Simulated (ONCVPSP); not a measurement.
**Building the ONCV potential for Xe (BLYP, scalar-relativistic).**

The input file (ONCVPSP 4.0.1):

```
# ATOM AND REFERENCE CONFIGURATION
# atsym  z   nc   nv     iexc    psfile
  Xe 54.00    8    3  -106131      upf
#
#   n    l    f
    1    0    2.00
    2    0    2.00
    2    1    6.00
    3    0    2.00
    3    1    6.00
    3    2   10.00
    4    0    2.00
    4    1    6.00
    4    2   10.00
    5    0    2.00
    5    1    6.00
#
# PSEUDOPOTENTIAL AND OPTIMIZATION
# lmax
    3
#
#   l,   rc,      ep,       ncon, nbas, qcut
    0    1.40    0.00    4    8    5.00
    1    1.80    0.00    4    7    4.50
    2    1.40    0.00    3    8    9.50
    3    1.75    0.45    4    8    5.50
#
# LOCAL POTENTIAL
# lloc, lpopt,  rc(5),   dvloc0
    0    5    1.40    0.00
#
# VANDERBILT-KLEINMAN-BYLANDER PROJECTORs
# l, nproj, debl
    0    0    3.60
    1    1    2.10
    2    2    0.70
    3    1    0.40
#
# MODEL CORE CHARGE
# icmod, fcfact, rcfact
    2    0.25    0.70
#
# LOG DERIVATIVE ANALYSIS
# epsh1, epsh2, depsh
   -4.00    5.00    0.02
#
# OUTPUT GRID
# rlmax, drl
    6.00    0.01
#
# TEST CONFIGURATIONS
# ncnf
    4
# nvcnf
#   n    l    f
    3
    4    2   10.00
    5    0    2.00
    5    1    5.00
#
    3
    4    2   10.00
    5    0    2.00
    5    1    4.00
#
    3
    4    2   10.00
    5    0    2.00
    5    1    3.00
#
    3
    4    2   10.00
    5    0    1.00
    5    1    6.00
#
```

Command:

```bash
oncvpsp.x < Xe.dat > Xe.out
```

Output (shortened: citation, most of the input echo, consistency checks and plot data are left out):

```
ONCVPSP  (Optimized Norm-Conservinng Vanderbilt PSeudopotential)
scalar-relativistic version 4.0.1

#   n    l    f        energy (Ha)
    1    0    2.00    -1.2633776E+03
    2    0    2.00    -1.9661581E+02
    2    1    6.00    -1.7643007E+02
    3    0    2.00    -4.0201424E+01
    3    1    6.00    -3.3683817E+01
    3    2   10.00    -2.4016370E+01
    4    0    2.00    -7.2450774E+00
    4    1    6.00    -5.1811225E+00
    4    2   10.00    -2.1745646E+00
    5    0    2.00    -7.2058868E-01
    5    1    6.00    -2.9594803E-01

Reference configufation results
  iterations    23
  all-electron total energy (Ha)   -7.44798072D+03

Begin loop to  construct optimized pseudo wave functions
and semi-local pseudopoentials for all angular momenta

Calculating optimized projector #   1

 for l=   0

    Fraction of norm inside rc  0.224123
    Optimizing pswf for qcut=   4.99 a_B^-1,  ecut=  12.44 Ha
    Residual kinetic energy error=  4.77D-03 Ha
 ERROR pspot:  first pseudo wave function has node,          program will stop
 ERROR pspot: try changing psp parameters for this l
```

The run stopped because the optimised pseudo-wave of the first projector has a node, so the radial equation cannot be inverted for a potential.

The run took about 0.26 s on one core of a shared server CPU.
